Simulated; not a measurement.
The geometry has D3d symmetry (within 0.05 Å) and had no frequency check at the DFT level, so a distortion to lower symmetry isn't ruled out.

## Ge14H20 rod of 2 cages (charge 0, multiplicity 1)

These are PBE0-D3(BJ)/def2-SVP // PBE-D3(BJ)/def2-SVP values and carry that method's errors.

```json
{
  "HOMO": "-7.04 eV",
  "dipole_moment": "0.000 e·Å",
  "LUMO": "-0.83 eV",
  "HOMO–LUMO gap": "6.22 eV",
  "vertical ionisation energy (Delta-SCF)": "8.16 eV",
  "total_energy": "-791392.90 eV"
}
```

```xyz
34

Ge     2.1233    -0.6996    -0.6995
Ge     0.6999    -2.1233     0.6994
Ge     0.7008     0.7009    -2.1225
Ge     3.5402     0.7129     0.7147
Ge    -0.7128    -3.5403    -0.7144
Ge    -0.7119    -0.7113    -3.5411
Ge    -0.7008    -0.7009     2.1225
Ge    -0.6999     2.1233    -0.6994
Ge     2.1260     2.1262     2.1286
Ge    -2.1260    -2.1262    -2.1286
Ge    -2.1233     0.6996     0.6995
Ge     0.7119     0.7113     3.5411
Ge     0.7128     3.5403     0.7144
Ge    -3.5402    -0.7129    -0.7147
H      3.0103    -1.6083    -1.6087
H      1.6088    -3.0103     1.6083
H      1.6103     1.6102    -3.0086
H      4.4557    -0.1778     1.6057
H      4.4567     1.6041    -0.1748
H      0.1777    -4.4565    -1.6049
H     -1.6044    -4.4560     0.1755
H      0.1785    -1.6013    -4.4577
H     -1.6029     0.1797    -4.4563
H     -1.6103    -1.6102     3.0086
H     -1.6088     3.0103    -1.6083
H      3.0269     3.0273     3.0307
H     -3.0269    -3.0273    -3.0307
H     -3.0103     1.6083     1.6087
H     -0.1785     1.6013     4.4577
H      1.6029    -0.1797     4.4563
H     -0.1777     4.4565     1.6049
H      1.6044     4.4560    -0.1755
H     -4.4558     0.1778    -1.6057
H     -4.4567    -1.6041     0.1748
```
